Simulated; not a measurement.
Values are calculated unless marked as measured or tabulated.
Fr16+, configuration [Xe] 4f14 5d3 (the NIST ground configuration). Code: a radial shooting solver on a logarithmic mesh with Libxc functionals. Model: scalar-relativistic Kohn-Sham, PBE, spin-polarised, spherical densities, point nucleus; open shells are filled with parallel spins first (spin-orbit coupling, left out, can overturn this in heavy ions). Some entries of the table are withheld. Estimate them.

orbital  occ.  eigenvalue (Ry)  r(max) (bohr)
1s up       1        -7477.944       0.008941
1s down     1        -7477.944       0.008941
2s up       1        -1387.285        0.05249
2s down     1        -1387.238        0.05249
2p up       3        -1175.774        0.04426
2p down     3        -1175.734        0.04426
3s up       1        -359.6141         0.1482
3s down     1        -359.5946         0.1482
3p up       3        -300.0235         0.1497
3p down     3        -300.0021         0.1497
3d up       5        -244.0683         0.1221
3d down     5        -244.0332         0.1221
4s up       1        -104.2413         0.3311
4s down     1        -104.1980         0.3312
4p up       3        -84.69700         0.3514
4p down     3        -84.65604         0.3514
4d up       5        -63.59334         0.3552
4d down     5        -63.54416         0.3553
4f up       7        -40.68400         0.3127
4f down     7        -40.62655         0.3127
5s up       1        -37.99812         0.6934
5s down     1        -37.73509         0.6913
5p up       3        -31.80964         0.7617
5p down     3        -31.50639         0.7594
5d up       3        -24.70106         0.8490
5d down     0        -24.38083         0.8469
6s up       0              (1)          1.319
6s down     0              (2)          1.322
5f up       0        -17.50991            (3)
5f down     0        -17.21588            (4)
6p up       0        -16.74475            (5)
6p down     0        -16.56984            (6)

Answer. 
(1) 6s up eigenvalue (Ry): -19.17034
(2) 6s down eigenvalue (Ry): -18.97424
(3) 5f up r(max) (bohr): 0.9941
(4) 5f down r(max) (bohr): 0.9965
(5) 6p up r(max) (bohr): 1.457
(6) 6p down r(max) (bohr): 1.458

Timing: the calculation behind this took 0.3 s of wall time on one thread of Arm Neoverse V2. The host was shared with other jobs.
